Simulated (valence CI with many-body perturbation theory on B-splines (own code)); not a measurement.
# Which ion has this spectrum?

A relativistic CI+MBPT calculation for an atom or ion with 7 electrons gives these levels (eV):

| J | Parity | E | g |
| --- | --- | --- | --- |
| 3/2 | odd | 0 | 1.24 |
| 3/2 | odd | 15145 | 1.38 |
| 5/2 | odd | 15151 | 1.09 |
| 1/2 | odd | 15280 | 0.50 |
| 5/2 | even | 15659 | 1.36 |
| 1/2 | even | 15883 | 1.85 |
| 3/2 | even | 15888 | 1.12 |
| 1/2 | even | 20481 | 1.94 |
| 1/2 | odd | 20643 | 0.60 |
| 3/2 | odd | 25105 | 1.29 |
| 3/2 | even | 25257 | 0.76 |
| 5/2 | even | 26081 | 1.16 |
| 3/2 | odd | 30551 | 1.24 |
| 3/2 | even | 30922 | 1.55 |

The energies are calculated, and their last digits are not significant.

(1) Which is it?
A. Og111+
B. Mc108+
C. Ts110+
D. Lv109+

Answers

(1) A. Og111+, ground level (2s^2 2p1/2^2 2p3/2) J=3/2.

Cost: the run behind this needed 81 s of wall time on one thread of Arm Neoverse V1. The host was shared with other jobs.
